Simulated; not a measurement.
Db II, 104 electrons, occupied as [Rn] 5f14 6d2 7s1 7p1 (not the ground configuration).

All-electron calculation, scalar-relativistic Kohn-Sham, PBE, spin-polarised, spherical densities, point nucleus; open shells are filled with parallel spins first (spin-orbit coupling, left out, can overturn this in heavy ions). Program: a radial shooting solver on a logarithmic mesh with Libxc functionals.

Energy parts (eV):
| part | energy |
|---|---|
| total | -1075372.16 |
| kinetic | 1366790.59 |
| electron-nucleus | -2815263.65 |
| Hartree | 389537.03 |
| exchange-correlation | -16436.13 |

Orbitals (lengths in bohr, moments of r in powers of bohr; r(max) is where P^2 peaks):
orbital  occ.  eigenvalue (eV)    r(max)
1s up       1        -162387.5  0.006166
1s down     1        -162387.4  0.006166
2s up       1        -32057.57   0.03864
2s down     1        -32057.52   0.03864
2p up       3        -25009.33   0.03476
2p down     3        -25009.28   0.03476
3s up       1        -8430.866    0.1108
3s down     1        -8430.850    0.1108
3p up       3        -6533.279    0.1176
3p down     3        -6533.263    0.1176
3d up       5        -5242.924   0.09690
3d down     5        -5242.894   0.09690
4s up       1        -2319.637    0.2457
4s down     1        -2319.595    0.2457
4p up       3        -1705.016    0.2703
4p down     3        -1704.975    0.2703
4d up       5        -1213.193    0.2728
4d down     5        -1213.145    0.2728
4f up       7        -732.2565    0.2316
4f down     7        -732.2135    0.2316
5s up       1        -564.1592    0.4951
5s down     1        -564.0685    0.4951
5p up       3        -364.4307    0.5605
5p down     3        -364.3541    0.5605
5d up       5        -191.6902    0.6210
5d down     5        -191.6053    0.6210
6s up       1         -95.1471     1.019
6s down     1         -94.6214     1.018
6p up       3         -47.7234     1.250
6p down     3         -46.6127     1.244
5f up       7         -34.0737    0.7221
5f down     7         -33.7740    0.7215
7s up       1         -15.4210     2.506
7s down     0         -12.9908     2.492
6d up       2         -12.8303     1.781
6d down     0         -10.7506     1.742
7p up       1          -8.0125     3.420

The highest occupied level is 7p up at -8.012 eV. The configuration is held as typed, so some empty levels lie below it. The density falls to 0.001 e/bohr^3 at r = 4.79 bohr.

Run time: the calculation behind this took 0.34 s on one thread (processor not recorded).
